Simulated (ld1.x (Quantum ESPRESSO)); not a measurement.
Building the ultrasoft potential for chromium (Cr) (BLYP, scalar-relativistic).

```
Element                 : Cr
Generator               : ld1.x (Quantum ESPRESSO) 7.5
Type                    : ultrasoft
Functional              : BLYP
Relativity              : scalar-relativistic
Frozen core             : [Ar]
Valence charge          : 6
Reference configuration : 3d5 4s0.5 4p0 (charge +0.5)
Partial waves           : 4s (bound): rcut 2.00, rcutus 2.20 bohr; 4s channel at 0.85 Ry: rcut 2.00, rcutus 2.20 bohr; 4p (bound, empty): rcut 2.65, rcutus 3.30 bohr; 4p channel at 0.3 Ry: rcut 2.65, rcutus 3.30 bohr; 3d (bound): rcut 1.90, rcutus 2.30 bohr; 3d channel at 2.95 Ry: rcut 1.90, rcutus 2.30 bohr
Local potential         : all-electron potential smoothed inside 2.85 bohr (lloc = -2)
Core correction         : none
Augmentation charge     : PSQ, inside the norm-conserving radii
```

All-electron outer shells of the reference configuration (BLYP, scalar-relativistic, ld1.x):

```tsv
shell	level (eV)	outermost node (bohr)	outermost maximum (bohr)
3p	-48.65	0.33	0.80
4s	-6.93	1.12	2.64
3d	-6.20	–	0.84
4p	-3.40	1.24	3.52
```

Question: Is a potential produced?

Answer: No. ld1.x (Quantum ESPRESSO) 7.5 stopped with "run_pseudo: Errors in PS-KS equation": the pseudo-atom solver did not find the valence states with the expected number of nodes, which is the usual sign of a ghost state. Before that it printed "Warning: n=1, l=0 expected 0 nodes, found 1".

Cost: the run behind this lasted 1.2 s of wall time on one thread (processor not recorded).
